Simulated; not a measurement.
Values are calculated unless marked as measured or tabulated.
Og I, configuration [Rn] 5f14 6d10 7s2 7p5 6f1 (a chosen configuration; the ground configuration is not known). Code: a radial shooting solver on a logarithmic mesh with Libxc functionals. Model: Dirac Kohn-Sham, exchange-only LDA, spin-unpolarised, spherical densities, point nucleus; open shells fill j = l - 1/2 first.

Normalised radial functions P(r) = r R(r) (large component), r in bohr:

```
   r/bohr * 7d3/2 (the largest magnitude, 0.454, reaches the edge; | marks zero)
 0.000621                             *
0.0009117                             *
 0.001328                             *
 0.001934                             *
 0.002817                             *
 0.004135                             *
 0.006023                             *
 0.008772                             *
  0.01278                             *
  0.01876                             |*
  0.02732                             | *
  0.03979                             |  *
  0.05841                             |  *
  0.08508                             | *
   0.1239                           * |
   0.1805                         *   |
   0.2649                             *
   0.3859                             |     *
    0.562                             | *
   0.8186                     *       |
    1.202                     *       |
     1.75                             |    *
    2.549                             |                  *
    3.713                             |                          *
    5.451                             |                       *
    7.939                             |              *
    11.56                             |     *
    16.98                             |*
    24.72                             *
    36.01                             *
    52.45                             *
```

7d3/2 (empty): eigenvalue -1.729 eV, 4 radial nodes at r = 0.107, 0.270, 0.607, 1.56 bohr, <r> = 5.39 bohr, 90 % of the charge inside 8.55 bohr.

The calculation behind this took 0.35 s of wall time on one thread (processor not recorded).
